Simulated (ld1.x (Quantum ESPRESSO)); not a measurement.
# Gd (Z = 64): ultrasoft pseudisation with LDA (PZ), fully relativistic reference atom.

The input file (ld1.x (Quantum ESPRESSO) 7.5):

```
&input
   title='Gd', zed=64., rel=2, dft='PZ', iswitch=3,
   config='[Xe] 4f7 5d1 6s1.5 6p0', rel_dist='average',
   nld=7, rlderiv=3.10, eminld=-6.0, emaxld=5.0, deld=0.02
 /
 &inputp
   pseudotype=3, tm=.true., lloc=-1, rcloc=2.70,
   nlcc=.false.,
   file_pseudopw='Gd.UPF', file_wfcaegen='ae.wfc', file_wfcncgen='nc.wfc', file_beta='beta', file_chi='chi', file_wfcusgen='us.wfc'
 /
8
5S  1  0   2.00   0.00  1.95  2.30  0.0
6S  2  0   1.50   0.00  1.95  2.30  0.0
5P  2  1   6.00   0.00  2.30  2.85  0.0
6P  3  1   0.00   0.00  2.30  2.85  0.0
5D  3  2   1.00   0.00  2.50  2.70  0.0
5D  3  2   0.00   2.55  2.50  2.70  0.0
4F  4  3   7.00   0.00  1.25  1.50  0.0
4F  4  3   0.00  -0.35  1.25  1.50  0.0
 &test
   configts(1)='4f7 5s2 5p6 5d1 6s1.5 6p0'
 /
```

Command:

```bash
ld1.x < Gd.in > Gd.out
```

The program printed (shortened: banner, matrices, multipoles, cross overlaps and the repeated all-electron block are left out):

```
[... start of the log left out ...]
     Computing logarithmic derivative in   3.11082

       Warning: n=4, l=3 expected 0 nodes, found 1
       Setting wfc to zero for this iteration
       (This warning will only be printed once per wavefunction)

       Zero norm: self consistency problem; state:  1 (l=  3, j=2.5)
       Zero norm: self consistency problem; state:  3 (l=  0, j=0.5)
       Zero norm: self consistency problem; state:  4 (l=  1, j=0.5)
       Zero norm: self consistency problem; state:  5 (l=  1, j=1.5)
       Zero norm: self consistency problem; state:  3 (l=  0, j=0.5)
       Zero norm: self consistency problem; state:  4 (l=  1, j=0.5)
       Zero norm: self consistency problem; state:  5 (l=  1, j=1.5)
       Zero norm: self consistency problem; state:  1 (l=  3, j=2.5)
       Zero norm: self consistency problem; state:  2 (l=  3, j=3.5)
       Zero norm: self consistency problem; state:  4 (l=  1, j=0.5)
       Zero norm: self consistency problem; state:  5 (l=  1, j=1.5)

       Warning: n=3, l=2 expected 0 nodes, found 2
       Setting wfc to zero for this iteration
       (This warning will only be printed once per wavefunction)

       Zero norm: self consistency problem; state:  6 (l=  2, j=1.5)
       Zero norm: self consistency problem; state:  7 (l=  2, j=2.5)

     [... 2 repeated lines left out ...]
       (This warning will only be printed once per wavefunction)

       Zero norm: self consistency problem; state:  8 (l=  0, j=0.5)

 %%%%%%%%%%%%%%%%%%%%%%%%%%%%%%%%%%%%%%%%%%%%%%%%%%%%%%%%%%%%%%%%%%%%%%%%%%%%%%
     Error in routine chargeps (1):
     negative rho
 %%%%%%%%%%%%%%%%%%%%%%%%%%%%%%%%%%%%%%%%%%%%%%%%%%%%%%%%%%%%%%%%%%%%%%%%%%%%%%

     stopping ...
```

The run stopped because the pseudo-density turned negative during the self-consistent test, most likely because a state had been found with a wrong node count and its wave set to zero before.

The run took about 1 s on one core of a shared server CPU.
